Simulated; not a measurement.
The ytterbium ion Yb3+, 67 electrons, occupied as [Xe] 4f12.75 6s0.25 (fractional occupations, a model configuration). Method: scalar-relativistic Kohn-Sham, r2SCAN, spin-unpolarised, spherical densities, finite nucleus; meta-GGA in the generalised Kohn-Sham scheme; Fermi nuclear charge, rms radius 5.3108 fm; computed with a radial shooting solver on a logarithmic mesh with Libxc functionals.

Unscreened Slater integrals over Kohn-Sham orbitals (cm^-1).

| integral | value |
|---|---|
| F0(6s,6s) | 67314 |
| F0(6s,4f) | 87786 |
| G3(6s,4f) | 3585.9 |
| F0(6s,5p) | 82439 |
| G1(6s,5p) | 7308.2 |
| F0(6s,5s) | 84003 |
| G0(6s,5s) | 4146.7 |
| F0(4f,4f) | 283780 |
| F2(4f,4f) | 133750 |
| F4(4f,4f) | 83700 |
| F6(4f,4f) | 60156 |
| F0(4f,5p) | 173300 |
| F2(4f,5p) | 57803 |
| G2(4f,5p) | 29101 |
| G4(4f,5p) | 22577 |
| F0(4f,5s) | 195090 |
| G3(4f,5s) | 34679 |
| F0(5p,5p) | 143630 |
| F2(5p,5p) | 77631 |
| F0(5p,5s) | 153630 |
| G1(5p,5s) | 102770 |
| F0(5s,5s) | 166740 |

Derived for the open shells (J is the average intra-shell exchange parameter used in DFT+U). 4f: F4/F2 = 0.626, F6/F2 = 0.450, J = (286 F2 + 195 F4 + 250 F6)/6435 = 10820 cm^-1.

The calculation behind this took 0.13 s (wall time) on one thread (processor not recorded).
